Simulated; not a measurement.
Values are calculated unless marked as measured or tabulated.
Ar+, 17 electrons, occupied as [Ne] 3s2 3p5.

Level of theory: scalar-relativistic Kohn-Sham, SCAN, spin-polarised, spherical densities, finite nucleus; open shells are filled with parallel spins first; meta-GGA in the generalised Kohn-Sham scheme; Fermi nuclear charge, rms radius 3.4274 fm (a radial shooting solver on a logarithmic mesh with Libxc functionals).

Energy parts (Ry):
part                       energy
total                 -1057.78413
kinetic                1063.41095
electron-nucleus      -2507.67317
Hartree                 447.83208
exchange-correlation    -61.35399

Orbitals (lengths in bohr, moments of r in powers of bohr; r(max) is where P^2 peaks; r(90%) holds 90 % of the orbital's charge):
| orbital | occ. | eigenvalue (Ry) | <r^4> | <r^2> | r(max) | r(90%) |
|---|---|---|---|---|---|---|
| 1s up | 1 | -231.5487 | 0.0002533 | 0.009897 | 0.05608 | 0.153 |
| 1s down | 1 | -231.5264 | 0.0002533 | 0.009896 | 0.05608 | 0.153 |
| 2s up | 1 | -23.28093 | 0.07311 | 0.2018 | 0.3379 | 0.643 |
| 2s down | 1 | -23.26932 | 0.07290 | 0.2017 | 0.3380 | 0.643 |
| 2p up | 3 | -18.19463 | 0.06528 | 0.1754 | 0.2809 | 0.622 |
| 2p down | 3 | -18.17128 | 0.06507 | 0.1754 | 0.2811 | 0.622 |
| 3s up | 1 | -2.83594 | 7.693 | 2.166 | 1.164 | 2.06 |
| 3s down | 1 | -2.72587 | 7.960 | 2.197 | 1.167 | 2.08 |
| 3p up | 3 | -1.70598 | 13.84 | 2.799 | 1.261 | 2.38 |
| 3p down | 2 | -1.60404 | 14.81 | 2.875 | 1.266 | 2.42 |

The highest occupied level is 3p down at -21.824 eV. Summed over all electrons, <r^2> = 19.99 bohr^2, which gives a Langevin (diamagnetic) susceptibility term of -15.8 x 10^-6 cm^3/mol.

The calculation behind this took 0.25 s of wall time on one thread (processor not recorded).
